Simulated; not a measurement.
Series SnEt3X: PBE-D4/def2-TZVP single points on relaxed structures, gas phase. Core potentials for Sn, no spin–orbit coupling. Binding counts from free atoms in the multiplicity of their measured ground term, without zero-point energy. The structures are stationary points that may keep the symmetry of their start. Remarks come from the PBE and PBE0 runs and from stability tests at other levels; not every state was tested. HOMO above LUMO (over both spins), or a gap under 0.08 eV within one spin, warns that the state may not be the lowest or that an electron is smeared out.

```
               species  atoms    state            geometry  HOMO (eV)  LUMO (eV)  gap (eV)  vertical IE (eV)  vertical triplet (eV)  binding per atom (eV)  point group (within 0.1 Å)                                                                                                            remarks
     SnEt3F (C6H15FSn)     23  singlet    PBE0-D4/def2-SVP      -6.21      -0.63      5.58              8.73                   5.38                   3.98                          C3  gap within one spin near zero (+1 doublet), HOMO above LUMO (+1 doublet), gap within one spin near zero (triplet)
SnEt3(NMe2) (C8H21NSn)     31  singlet  r2SCAN-D4/def2-SVP      -4.29      -0.44      3.85              7.02                   4.20                   3.97                           –                                                                                                                  –
```

(1) Estimate the rows for SnEt3(NHMe) (C7H19NSn) (singlet, r2SCAN-D4/def2-SVP geometry).

(1) 
```
               species  atoms    state            geometry  HOMO (eV)  LUMO (eV)  gap (eV)  vertical IE (eV)  vertical triplet (eV)  binding per atom (eV)  point group (within 0.1 Å)
SnEt3(NHMe) (C7H19NSn)     28  singlet  r2SCAN-D4/def2-SVP      -4.65      -0.42      4.22              7.43                   4.39                   3.94                           –
```

The gap (eV) runs from 3.85 (SnEt3(NMe2)) to 5.58 (SnEt3F). The vertical IE (eV) runs from 7.02 (SnEt3(NMe2)) to 8.73 (SnEt3F). The vertical triplet (eV) runs from 4.20 (SnEt3(NMe2)) to 5.38 (SnEt3F).

Cost: 15 of the runs behind this (inputs of 23 to 31 atoms) needed 2.3 to 99 s of wall time each (median 15 s), on 2 to 4 threads of various AMD EPYC, Arm Neoverse and Intel Xeon processors, plus one NVIDIA H100 GPU for 5 of the runs. Of these: PBE-D4/def2-TZVP single point (9 runs, 23 to 31 atoms), 2.8 to 36 s each on 2 to 4 threads, plus one NVIDIA H100 GPU for 3 of the runs; r2SCAN-D4/def2-SVP relaxation (2 runs, 28 to 31 atoms), 15 to 99 s each on 2 to 4 threads, plus one NVIDIA H100 GPU for one of the runs. This isn't a like-for-like benchmark. The hosts and some GPUs were shared, and the program was a development build.
